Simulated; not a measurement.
Molecule: difluoro(trifluoromethyl)borane, CBF₅, charge 0, multiplicity 1. SMILES: B(F)(F)C(F)(F)F

Atoms: F1, B2, F3, C4, F5, F6, F7. Bonds: F1-B2, B2-F3, B2-C4, C4-F5, C4-F6, C4-F7.

Optimised bond lengths (Å) and angles (degrees) at several levels: SVWN5/def2-TZVP with the program; PBE/def2-TZVP with the program; B3LYP-D3(BJ)/def2-TZVP with the program; PBE0/def2-TZVP with the program; wB97X-V/def2-TZVP with the program.

```tsv
coordinate	SVWN5/def2-TZVP	PBE/def2-TZVP	B3LYP-D3(BJ)/def2-TZVP	PBE0/def2-TZVP	wB97X-V/def2-TZVP
F1-B2	1.305	1.320	1.309	1.306	1.311
B2-F3	1.304	1.319	1.309	1.305	1.311
B2-C4	1.603	1.621	1.616	1.616	1.619
C4-F5	1.343	1.364	1.352	1.343	1.348
C4-F6	1.335	1.355	1.344	1.335	1.341
F1-B2-F3	120.2	120.1	120.3	120.2	120.4
F1-B2-C4	119.2	119.2	119.1	119.1	119.0
```
